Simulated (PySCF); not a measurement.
## `CCC=C1CC(C)C1`: 4 charge schemes on one density

Compound: C8H14.
Cartesian coordinates in Å at the GFN2-xTB level; atoms count from 1:
```
atom  x, y, z in Å
C1    -3.4502   -0.1092    0.3322
C2    -2.1084   -0.3069    1.0365
C3    -1.1014    0.7013    0.5746
C4     0.0346    0.4013   -0.0249
C5     0.6999   -0.8930   -0.4120
C6     1.8887   -0.0792   -0.9679
C7     3.2127   -0.3200   -0.2659
C8     1.1678    1.2276   -0.5716
H9    -3.3314   -0.2231   -0.7431
H10   -4.1767   -0.8402    0.6804
H11   -3.8414    0.8867    0.5299
H12   -2.2539   -0.2007    2.1156
H13   -1.7349   -1.3135    0.8420
H14   -1.3601    1.7390    0.7446
H15    0.1562   -1.4789   -1.1529
H16    0.9522   -1.5424    0.4265
H17    2.0177   -0.1885   -2.0465
H18    3.0968   -0.2035    0.8099
H19    3.9632    0.3889   -0.6109
H20    3.5725   -1.3275   -0.4670
H21    1.6932    1.8259    0.1727
H22    0.8927    1.8752   -1.4040
```

Density: PBE0/pcSseg-1 (PySCF); schemes: Mulliken, IAO, Hirshfeld and ESP-fitted. The structure is a single GFN2-xTB conformer in the gas phase; no vibrational or solvent corrections.

Question: Tabulate the Mulliken, IAO, Hirshfeld and ESP-fitted charges.

Answer: In e:

```csv
atom,environment,Mulliken,IAO,Hirshfeld,ESP-fitted
C1,methyl carbon,-0.281,-0.414,-0.118,-0.288
C2,allylic carbon,-0.201,-0.252,-0.067,+0.342
C3,alkene CH carbon,-0.109,-0.175,-0.062,-0.564
C4,fully substituted alkene carbon,-0.320,+0.004,-0.003,+0.270
C5,allylic carbon,-0.063,-0.289,-0.077,-0.406
C6,four-membered-ring carbon,-0.381,-0.095,-0.018,+0.398
C7,methyl carbon,-0.197,-0.417,-0.119,-0.582
C8,allylic carbon,-0.041,-0.285,-0.077,-0.415
H9,methyl hydrogen,+0.113,+0.140,+0.036,+0.077
H10,methyl hydrogen,+0.111,+0.138,+0.039,+0.048
H11,methyl hydrogen,+0.108,+0.136,+0.038,+0.075
H12,methylene hydrogen,+0.126,+0.138,+0.038,-0.025
H13,methylene hydrogen,+0.117,+0.133,+0.039,-0.030
H14,vinylic hydrogen,+0.073,+0.135,+0.039,+0.200
H15,methylene hydrogen,+0.131,+0.143,+0.040,+0.123
H16,methylene hydrogen,+0.122,+0.138,+0.040,+0.123
H17,methine hydrogen,+0.111,+0.129,+0.036,-0.013
H18,methyl hydrogen,+0.104,+0.134,+0.039,+0.156
H19,methyl hydrogen,+0.115,+0.139,+0.040,+0.139
H20,methyl hydrogen,+0.114,+0.139,+0.039,+0.134
H21,methylene hydrogen,+0.119,+0.139,+0.040,+0.126
H22,methylene hydrogen,+0.129,+0.144,+0.040,+0.112
```

Mean size of the charges over all atoms: ESP-fitted 0.211 e, IAO 0.175 e, Mulliken 0.145 e, Hirshfeld 0.049 e. Each set sums to the total charge, 0, to within 0.001 e. The Hirshfeld scheme divides the density at each point in proportion to the densities of the neutral, spherically averaged free atoms.

Lowest charge. The schemes don't all agree: Mulliken C6 (-0.381); IAO C7 (-0.417); Hirshfeld C7 (-0.119); ESP-fitted C7 (-0.582).

Highest charge. The schemes don't all agree: Mulliken H15 (+0.131); IAO H22 (+0.144); Hirshfeld H15, H16, H19, H21 and 1 more (+0.040); ESP-fitted C6 (+0.398).

Question: How many electrons does the Mulliken scheme count on C6?

Answer: Z − q = 6 − (-0.381) = 6.381.

Question: How closely do the schemes follow one another over all atoms?

Answer: Correlation coefficient and root-mean-square difference: IAO with Hirshfeld 1.00, 0.144 e; Mulliken with IAO 0.76, 0.132 e; Mulliken with Hirshfeld 0.75, 0.129 e; Hirshfeld with ESP-fitted 0.66, 0.237 e; IAO with ESP-fitted 0.63, 0.212 e; Mulliken with ESP-fitted 0.13, 0.298 e.

These values come from a run that also computed NMR shieldings. Hardware: Arm Neoverse N1, one thread, no GPU, shared host. Cost: 58 s of wall time, 0.93 GiB resident at most.
